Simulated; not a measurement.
Program: an electronic-structure code.

Input file:

```yaml
crystal:
  periodic: [false, false, false]
  atoms:
    - { symbol: W, position_ang: [0.280569, -0.360554, 0.20317] }
    - { symbol: O, position_ang: [-0.255885, -0.146883, 1.994801] }
    - { symbol: H, position_ang: [-0.967687, 0.414267, 2.357206] }
    - { symbol: F, position_ang: [1.980959, 0.374403, -0.181555] }
    - { symbol: H, position_ang: [-0.210978, 1.252226, 0.074946] }
    - { symbol: H, position_ang: [-1.358434, -0.08628, -0.109187] }
    - { symbol: F, position_ang: [-0.111437, -2.065869, -0.51635] }
    - { symbol: H, position_ang: [-0.136607, 0.207289, -1.325932] }
basis:
  gaussian: { orbitals: def2-SVP }
hamiltonian:
  xc: pbe
  dispersion: d4
md:
  timestep: 3.0
  n_steps: 25
  ensemble: npt_langevin
  temperature: 500.0
  initial_velocities: maxwell_boltzmann
  seed: 72029
  pressure: 1.0
```

Command:

```bash
$ dft run input.yaml --threads 1 --pin off --max-ram 2048MiB --backend cpu --events-out ev --progress --plain --runs-dir out
```

Question: Does this input run?

Answer: The input was rejected before any iteration.

```
Error: invalid value for `basis.gaussian`: such a run doesn't read md.pressure; remove what it names
```

Timing: the PBE-D4/def2-SVP dynamics run behind this (8 atoms in its input) lasted 0.04 s of wall time on one thread of Intel Xeon at 2.5 GHz (Skylake/Cascade Lake). The host was shared, and the program was a development build.
